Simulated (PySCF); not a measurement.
## Vertical excitation energies

Species: C5H9NS.
SMILES: `C=C(/C=N\C)SC`

Method used: PySCF 2.14.0, density-fitted response routines, TDDFT PBE0/def2-SVPD, vertical, gas phase, core orbitals frozen in the response. One conformer (not necessarily the lowest) at the GFN2-xTB geometry, without solvent, vibrations or thermal averaging. Torsions of this conformer, `[CH2:1]=[C:2](/[CH:3]=[N:4]\[CH3:5])[S:6][CH3:7]`: C1–C2–C3–N4 -57°, C1–C2–S6–C7 147°.

```json
{"state": "S1", "E (eV)": "4.20", "ν̃ (cm⁻¹)": "33890", "f": "0.021", "main configurations (H = HOMO, L = LUMO)": "H→L (67%), H-1→L (29%)"}
{"state": "S2", "E (eV)": "4.58", "ν̃ (cm⁻¹)": "36920", "f": "0.024", "main configurations (H = HOMO, L = LUMO)": "H-1→L (65%), H→L (29%)"}
{"state": "S3", "E (eV)": "5.59", "ν̃ (cm⁻¹)": "45080", "f": "0.037", "main configurations (H = HOMO, L = LUMO)": "H→L+1 (53%), H→L+2 (34%)"}
{"state": "S4", "E (eV)": "5.66", "ν̃ (cm⁻¹)": "45640", "f": "0.025", "main configurations (H = HOMO, L = LUMO)": "H→L+2 (45%), H→L+1 (34%), H→L+3 (11%)"}
{"state": "S5", "E (eV)": "6.02", "ν̃ (cm⁻¹)": "48540", "f": "0.013", "main configurations (H = HOMO, L = LUMO)": "H-1→L+1 (58%), H→L+3 (19%), H-2→L (9%)"}
{"state": "S6", "E (eV)": "6.05", "ν̃ (cm⁻¹)": "48770", "f": "0.015", "main configurations (H = HOMO, L = LUMO)": "H→L+3 (62%), H-1→L+1 (24%)"}
```

Triplets, Tamm–Dancoff:

```
state  E (eV)  λ (nm)  main configurations (H = HOMO, L = LUMO)
   T1    3.33   372.5                                 H→L (83%)
   T2    3.69   335.8                               H-1→L (83%)
```

The lowest singlet comes at 295 nm (405 kJ/mol) in the ultraviolet; it is weak; its leading configuration is HOMO→LUMO (67%). The strongest level in the table is S3 at 5.59 eV (222 nm, f = 0.037). Löwdin shares by element: HOMO sulfur 50%, carbon 35% or more; LUMO carbon 55% or more, nitrogen 20% (atoms not listed hold the other 25%). Weighted by f, the mean energy of these states is 5.30 eV. The oscillator strengths of these states sum to 0.133; summed over the whole spectrum of an exact calculation they would give the number of electrons, 62 (Thomas–Reiche–Kuhn). Orbital energies (eV): HOMO-3 -8.93, HOMO-2 -8.35, HOMO-1 -7.18, HOMO -6.47, LUMO -1.09, LUMO+1 0.32, LUMO+2 0.54. Only the lowest 6 singlets were computed, as vertical energies without vibronic structure.

Time: 67 s wall; peak memory 0.91 GiB. Hardware: an AMD EPYC with one thread, shared host.
